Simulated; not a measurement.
The numbers below are computed, except where a source is named.
Species: the astatine ion At79+. Configuration: [He] 2s2 2p2 (the NIST ground configuration). Level of theory: scalar-relativistic Kohn-Sham, PBEsol, spin-polarised, spherical densities, finite nucleus; open shells are filled with parallel spins first (spin-orbit coupling, left out, can overturn this in heavy ions); Fermi nuclear charge, rms radius 5.5391 fm (a radial shooting solver on a logarithmic mesh with Libxc functionals).

Radial electron density D(r) = 4 pi r^2 rho(r):

```
   r/bohr * D(r) (the largest magnitude, 112, reaches the edge; | marks zero)
0.0006575 |   *
0.0007354 |    *
 0.000816 |    *
0.0009054 |     *
 0.001005 |      *
 0.001124 |       *
 0.001247 |         *
 0.001384 |          *
 0.001535 |            *
 0.001717 |              *
 0.001905 |                *
 0.002114 |                  *
 0.002346 |                    *
 0.002624 |                       *
 0.002911 |                          *
  0.00323 |                             *
 0.003585 |                                *
 0.004009 |                                    *
 0.004449 |                                       *
 0.004936 |                                           *
 0.005477 |                                              *
 0.006127 |                                                 *
 0.006798 |                                                   *
 0.007543 |                                                     *
  0.00837 |                                                      *
 0.009362 |                                                      *
  0.01039 |                                                     *
  0.01153 |                                                    *
  0.01279 |                                                 *
  0.01431 |                                             *
  0.01587 |                                          *
  0.01761 |                                      *
  0.01954 |                                  *
  0.02186 |                              *
  0.02426 |                            *
  0.02691 |                           *
  0.02986 |                           *
   0.0334 |                            *
  0.03706 |                              *
  0.04113 |                               *
  0.04563 |                                 *
  0.05104 |                                *
  0.05664 |                               *
  0.06284 |                            *
  0.06973 |                       *
  0.07799 |                  *
  0.08654 |             *
  0.09603 |        *
   0.1066 |     *
   0.1192 |  *
   0.1322 |*
   0.1467 |*
   0.1628 *
   0.1821 *
   0.2021 *
   0.2242 *
   0.2488 *
   0.2783 *
```

D(r) has 2 maxima, at r = 0.00907, 0.0479 bohr, and minima at 0.0282 bohr, inside which lie 2.18 electrons.

Time and hardware: the calculation behind this needed 0.11 s on one thread (processor not recorded).
